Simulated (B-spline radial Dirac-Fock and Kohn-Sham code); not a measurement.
# X-ray scattering factor of Ra²⁶⁺

System: Ra²⁶⁺, configuration [Kr] 4d10 4f14 5s2.

Calculated with a radial finite-basis atomic code, using Dirac-Fock orbitals of the configuration average with a finite nucleus. f₀ is the Fourier transform of the spherical electron density, S the Waller-Hartree incoherent function, and s = sin θ/λ.

```csv
s (Å⁻¹),f₀,S
0,62.000,0.000
0.05,61.879,0.107
0.1,61.519,0.423
0.15,60.927,0.934
0.2,60.115,1.614
0.25,59.098,2.437
0.3,57.894,3.370
0.35,56.525,4.383
0.4,55.015,5.448
0.45,53.388,6.544
0.5,51.667,7.652
0.6,48.044,9.862
0.7,44.325,12.032
0.8,40.658,14.151
0.9,37.159,16.213
1,33.905,18.207
1.1,30.943,20.118
1.2,28.295,21.935
1.4,23.928,25.276
1.6,20.673,28.287
1.8,18.300,31.055
2,16.567,33.628
2.5,13.714,39.174
3,11.567,43.335
3.5,9.619,46.365
4,7.968,48.669
5,5.852,52.037
6,4.842,54.375
```

f₀ starts at the number of electrons, 62, and has fallen to half at s ≈ 1.10 Å⁻¹. The sum of ⟨r²⟩ over the electrons is 6.565 bohr².
